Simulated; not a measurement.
Np77+, configuration [Ne] 3s2 3p4. Method: scalar-relativistic Kohn-Sham, BLYP, spin-polarised, spherical densities, finite nucleus; open shells are filled with parallel spins first (spin-orbit coupling, left out, can overturn this in heavy ions); Fermi nuclear charge, rms radius 5.7436 fm; computed with a radial shooting solver on a logarithmic mesh with Libxc functionals.

Unscreened Slater integrals over Kohn-Sham orbitals (cm^-1). They are taken over the spin-up orbitals.

integral,value
"F0(3p,3p)",1427500
"F2(3p,3p)",708830
"F0(3p,3s)",1432300
"G1(3p,3s)",930510
"F0(3p,2p)",1891400
"F2(3p,2p)",492650
"G0(3p,2p)",200340
"G2(3p,2p)",221860
"F0(3s,3s)",1440700
"F0(3s,2p)",1877900
"G1(3s,2p)",201950
"F0(2p,2p)",3843100
"F2(2p,2p)",1805300

Derived for the open shells (J is the average intra-shell exchange parameter used in DFT+U). 3p: J = F2/5 = 141800 cm^-1.

Timing: the calculation behind this needed 0.12 s (wall time) on one thread (processor not recorded).
